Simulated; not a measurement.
Species: H4BOF, charge 0, singlet. H4BOF (SMILES BF.O).
B3LYP-D3(BJ)/def2-TZVP minimum from the program:
```xyz
7

B     -0.6949     0.2471     0.1554
H     -0.9256     0.4024     1.3233
H     -1.5533    -0.1710    -0.5724
F      0.1624     1.1657    -0.4064
O      0.3399    -1.1974     0.2496
H      1.1212    -0.9752     0.7756
H      0.6515    -1.4042    -0.6430
```

Wanted: atomisation energy (electronic, to ground-state atoms), in kJ/mol. Radicals and triplets start from unrestricted determinants; spin-orbit coupling is neglected. CBS(X,Y): correlation extrapolated as X^-3, Hartree-Fock from the larger set. A bracket is a step between two methods taken in the basis named. Functionals run without relativity, which enters their misses. Double hybrids freeze cores in their MP2 part. 'core' is core correlation in cc-pwCVTZ, 'X2C' scalar relativity in cc-pVTZ-DK, both at CCSD(T). For partners of very few electrons the exact lower level stands in for a higher one.

CCSD(T)/CBS(cc-pVTZ,cc-pVQZ) + [CCSDT(Q) - CCSD(T)]/cc-pVDZ + core + X2C gives 2456.6 kJ/mol.

How far off this value is PBE/def2-TZVPD, in which direction, and which of these levels come nearer: PBE0/def2-TZVPD, wB97M-V/def2-TZVPD, B2PLYP/def2-TZVPD, CCSD(T)/CBS(cc-pVTZ,cc-pVQZ) + core + X2C?

PBE gives 2465.5 kJ/mol, 8.9 kJ/mol above it. Differences of the others: PBE0/def2-TZVPD -42.9; wB97M-V/def2-TZVPD -7.7; B2PLYP/def2-TZVPD -38.3; CCSD(T)/CBS(cc-pVTZ,cc-pVQZ) + core + X2C -2.2 kJ/mol. Nearer than PBE: wB97M-V/def2-TZVPD, CCSD(T)/CBS(cc-pVTZ,cc-pVQZ) + core + X2C.
